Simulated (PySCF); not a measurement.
**Removal energies of Rf⁸⁶⁺ from EOM-IP-GCCSD**

Reference: closed-shell Rf⁸⁶⁺, [Ar]; one electron is removed. Calculated with PySCF 2.14, two-component X2C-1e with screened spin-orbit coupling, an even-tempered Gaussian basis (17 s from 13 bohr⁻², ratio 2.6; 15 p from 17 bohr⁻², ratio 2.6; 5 d from 18 bohr⁻², ratio 2.8; 3 f from 260 bohr⁻², ratio 2.8); frozen [Ne]; the 58 highest virtual spinors dropped; of the others 54 kept and the rest restored at second order. No Breit or QED terms. Binding energies in eV.

```tsv
level	Koopmans
3s1/2	15354.2
3p1/2	14975.2
3p3/2	13014.8
```

Problem. How does correlation move these levels?

Solution. 3s1/2: second order 15338.3, EOM-CCSD 15314.9; 3p1/2: second order 14973.8, EOM-CCSD 14973.6; 3p3/2: second order 13016.4, EOM-CCSD 13016.7.

One-hole weights below 0.9, a sign of mixing with satellites: 3s1/2 (0.68).

For comparison, the ionisation energy of Rf⁸⁶⁺ is 13010 ± 240 eV (theoretical estimate listed by NIST; NIST Atomic Spectra Database, ionization energies).
